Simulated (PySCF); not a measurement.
Radial density of At⁺ (astatine, charge +1)

BP86, [Xe] 4f14 5d10 6s1 6p4 7s1, high-spin 5P determinant (an excited configuration). All numbers are calculated (PySCF 2.14, scalar relativity by spin-free X2C-1e, in aug-cc-pwCVTZ-DK3 with one added diffuse shell each of s, d, f type (12s10p9d6f1g, 138 functions)).

```json
{"r (bohr)": "0.0145", "4πr²ρ (e/bohr)": "111.5", "4πr²(ρα − ρβ)": "0.0135"}
{"r (bohr)": "0.0244", "4πr²ρ (e/bohr)": "112.1", "4πr²(ρα − ρβ)": "0.0337"}
{"r (bohr)": "0.0411", "4πr²ρ (e/bohr)": "159.4", "4πr²(ρα − ρβ)": "0.0512"}
{"r (bohr)": "0.0691", "4πr²ρ (e/bohr)": "135.8", "4πr²(ρα − ρβ)": "-0.0098"}
{"r (bohr)": "0.116", "4πr²ρ (e/bohr)": "148.8", "4πr²(ρα − ρβ)": "0.0998"}
{"r (bohr)": "0.196", "4πr²ρ (e/bohr)": "103.4", "4πr²(ρα − ρβ)": "0.0013"}
{"r (bohr)": "0.329", "4πr²ρ (e/bohr)": "105.8", "4πr²(ρα − ρβ)": "0.1519"}
{"r (bohr)": "0.553", "4πr²ρ (e/bohr)": "44.56", "4πr²(ρα − ρβ)": "0.3005"}
{"r (bohr)": "0.931", "4πr²ρ (e/bohr)": "24.95", "4πr²(ρα − ρβ)": "-0.0173"}
{"r (bohr)": "1.57", "4πr²ρ (e/bohr)": "7.116", "4πr²(ρα − ρβ)": "1.6131"}
{"r (bohr)": "2.63", "4πr²ρ (e/bohr)": "2.129", "4πr²(ρα − ρβ)": "1.1553"}
{"r (bohr)": "4.43", "4πr²ρ (e/bohr)": "0.4337", "4πr²(ρα − ρβ)": "0.3606"}
{"r (bohr)": "7.45", "4πr²ρ (e/bohr)": "0.04176", "4πr²(ρα − ρβ)": "0.0414"}
{"r (bohr)": "12.5", "4πr²ρ (e/bohr)": "0.0001045", "4πr²(ρα − ρβ)": "0.0001"}
```

Densities and radii are taken from the X2C orbitals without a picture-change correction, which distorts them close to the nucleus.

Spin-orbit coupling is strong in this species (close to jj coupling), so the high-spin LS determinant is a model state, not a physical level. The outer electron is Rydberg-like, and this basis confines it to a smaller radius and binds it less than a complete one would.

Task: Where is the radial spin density 4πr²(ρα − ρβ) most negative, and why is it negative at all?

Result: Around r = 0.931 bohr, down to -0.0173 e/bohr: exchange with the open shell polarises the paired shells in an unrestricted calculation.
